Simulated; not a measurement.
One change: `CC(C)S` becomes `C[CH](C)[AlH][SH]`.

PBE0-D4/def2-TZVP geometries, multiplicity 1. Each molecule was computed in one conformer, which needn't be the lowest.

| property | `CC(C)S` |
| --- | --- |
| HOMO–LUMO gap (B3LYP/def2-TZVPP) / eV | 6.74 |
| HOMO energy (B3LYP/def2-TZVPP) / eV | -6.49 |
| LUMO energy (PBE0/def2-TZVPP) / eV | 0.54 |
| HOMO energy (PBE/def2-TZVPP) / eV | -5.48 |
| LUMO energy (B3LYP/def2-TZVPP) / eV | 0.25 |
| HOMO–LUMO gap (ωB97M-V/def2-TZVPP) / eV | 11.22 |

Problem. Give the same properties after the change, and the shifts. (Estimate.)

Solution. Computed: 
| property | `C[CH](C)[AlH][SH]` | shift |
| --- | --- | --- |
| HOMO–LUMO gap (B3LYP/def2-TZVPP) / eV | 6.01 | -0.73 |
| HOMO energy (B3LYP/def2-TZVPP) / eV | -7.19 | -0.70 |
| LUMO energy (PBE0/def2-TZVPP) / eV | -0.98 | -1.52 |
| HOMO energy (PBE/def2-TZVPP) / eV | -6.18 | -0.70 |
| LUMO energy (B3LYP/def2-TZVPP) / eV | -1.18 | -1.43 |
| HOMO–LUMO gap (ωB97M-V/def2-TZVPP) / eV | 10.17 | -1.05 |

With PBE0 the HOMO falls by 0.66 eV and the LUMO falls by 1.52 eV, so the gap narrows by about 0.86 eV. PBE moves the HOMO by -0.70 eV and ωB97M-V by -0.57 eV. The zero-point energy changes by 16.3 kJ/mol with +6 modes.

B3LYP here is the variant with VWN-RPA as its local correlation; programs differ in this.

Positive LUMOs are unbound, so they and the gaps depend on the basis.

Wall times of runs on species here (12 to 14 atoms): PBE0-D4/def2-TZVPP single point (2 runs), 1.8 to 4.7 s each; B97M-V/def2-TZVPP single point (2 runs), 4.6 to 15 s each; PBE0-D4/def2-TZVP relaxation (2 runs), 10 to 32 s each; PBE0-D4/def2-TZVP vibrational analysis (2 runs), 93 s to 4.6 min each. They ran on 4 threads of Arm Neoverse V1 (where recorded). Some hosts were shared, and the program was a development build.
